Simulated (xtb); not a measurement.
B(F)2(OMe) (CH3BF2O), SMILES COB(F)F. All values are semi-empirical tight-binding results from xtb (GFN2-xTB unless named), good for trends rather than for accurate numbers. Geometry: GFN2-xTB. Other conformers were not sampled.

Optimised geometry:

Bonded distances (Å): B1–F2 1.319, B1–F3 1.330, B1–O4 1.315, O4–C5 1.418, C5–H6 1.091, C5–H7 1.091, C5–H8 1.091. Bond angles (°): F2–B1–F3 115.7, F2–B1–O4 119.9, F3–B1–O4 124.4, B1–O4–C5 125.1, O4–C5–H6 107.9, O4–C5–H7 107.9, O4–C5–H8 111.5, H6–C5–H7 109.6, H6–C5–H8 109.9, H7–C5–H8 109.9.
Charge 0, spin multiplicity 1.

```yaml
point_group_as_xtb_finds_it: Cs
orbital_gap: 7.76 eV
dipole_moment: 3.21 D
zero_point_energy: 31.5 kcal/mol
G − E(el) at 298.15 K (modified RRHO): 13.2 kcal/mol
static polarisability (D4 model): 37.0 bohr³
solvation energy, GFN2-xTB/ALPB(water): -2.9 kcal/mol
solvation energy, GFN2-xTB/ALPB(acetonitrile): -3.9 kcal/mol
```

Task: Give the IR lines (harmonic; lines under 4 % of the strongest left out, lines within 3 cm⁻¹ merged). (An estimate is asked for; the answer gives what the named calculation found.)

Result: ν (cm⁻¹): 394 (w), 539 (m), 1071 (m), 1279 (vs), 1383 (m), 1449 (vs), 1462 (m), 2985 (w) (against the strongest line: vs over 80 %, s over 45 %, m over 15 %, w over 4 %, vw less)

Task: Give the atomic charges and the Wiberg bond orders between heavy atoms. (An estimate is asked for; the answer gives what the named calculation found.)

Result: charges (e) B1 0.62, F2 -0.27, F3 -0.29, O4 -0.30, C5 0.02, H6 0.08, H7 0.08, H8 0.07. Bond orders B1–F2 1.02, B1–F3 1.00, B1–O4 1.26, O4–C5 0.95.
